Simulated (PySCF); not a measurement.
A GIAO shielding run with PySCF 2.14.0 with density-fitted response routines (density fitting, scalar relativity only through the core potential, gas phase) on SMILES [PH3]->[Ni+]1234([I])<-[cH]5[cH]->1[cH]->2[cH-]->3[cH]->45, C5H8INiP:

```
$ OMP_NUM_THREADS=1 python probes_run.py task.json out

{"job": {"kind": "nmr", "xc": "PBE0", "basis": {"default": "pcSseg-1", "Ni": "pcSseg-2", "I": "def2-TZVP"}}, "charge": 0, "multiplicity": 1}
Ni     0.293848    -0.138614    -0.493662
C     -0.684840    -0.303436     1.327682
C     -0.285583     1.080579     1.131326
C      1.108700     1.117902     1.044075
C      1.573096    -0.241549     1.124677
C      0.473967    -1.099372     1.413645
H     -1.712220    -0.647158     1.448855
H     -0.963047     1.931532     1.069826
H      1.729207     1.993602     0.864273
H      2.613358    -0.551202     1.033947
H      0.517298    -2.176845     1.557229
I      1.901467    -0.644185    -2.326452
P     -1.274184    -0.097592    -1.931316
H     -1.181661     0.826066    -3.001145
H     -2.608836     0.190412    -1.520612
H     -1.534931    -1.274069    -2.675909
```

Hardware: 1 thread of an Intel Xeon, shared host. The job also computes population analyses, field gradients, ring-centre shieldings.

(1) How large is the calculation?

(2) How long does it take, and how much memory does it need?

(3) And these other runs on the same molecule and hardware: GIAO shielding at B3LYP/pcSseg-1 (pcSseg-2 on Ni, def2-TZVP on I); GIAO shielding at PBE/pcSseg-1 (pcSseg-2 on Ni, def2-TZVP on I)?

Results:

(1) 106 electrons, 272 basis functions and 1326 auxiliary functions.

(2) 5.2 min of wall time, with 28 SCF cycles and 7 response iterations; peak memory 1.4 GiB. Times on a shared host scatter by some tens of per cent.

(3) B3LYP/pcSseg-1 (pcSseg-2 on Ni, def2-TZVP on I): 272 functions, 3.8 min; PBE/pcSseg-1 (pcSseg-2 on Ni, def2-TZVP on I): 272 functions, 7.1 min.
